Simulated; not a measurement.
Values are calculated unless marked as measured or tabulated.
Species: the protactinium ion Pa4+. Configuration: [Rn] 5f1 (the NIST ground configuration). Code: a radial shooting solver on a logarithmic mesh with Libxc functionals. Model: Dirac Kohn-Sham, BLYP, spin-unpolarised, spherical densities, point nucleus; open shells are shared between the two j in proportion to 2j + 1.

Spin-orbit splittings of the eigenvalues, e(l+1/2) - e(l-1/2), with zeta = 2 splitting/(2l+1) and mean radii in bohr:

| shell | occ. | splitting (eV) | zeta (eV) | <r> j=l-1/2 | <r> j=l+1/2 |
|---|---|---|---|---|---|
| 2p | 6 | 3628 | 2419 | 0.04660 | 0.05669 |
| 3p | 6 | 833.6 | 555.7 | 0.1406 | 0.1588 |
| 3d | 10 | 170.0 | 68.00 | 0.1370 | 0.1424 |
| 4p | 6 | 216.1 | 144.1 | 0.3242 | 0.3605 |
| 4d | 10 | 39.84 | 15.94 | 0.3579 | 0.3688 |
| 4f | 14 | 10.27 | 2.934 | 0.3596 | 0.3651 |
| 5p | 6 | 50.48 | 33.66 | 0.7108 | 0.7896 |
| 5d | 10 | 7.484 | 2.993 | 0.8878 | 0.9157 |
| 5f | 1 | 0.8495 | 0.2427 | 1.380 | 1.407 |
| 6p | 6 | 9.154 | 6.103 | 1.634 | 1.828 |

The calculation behind this took 0.26 s on one thread (processor not recorded).
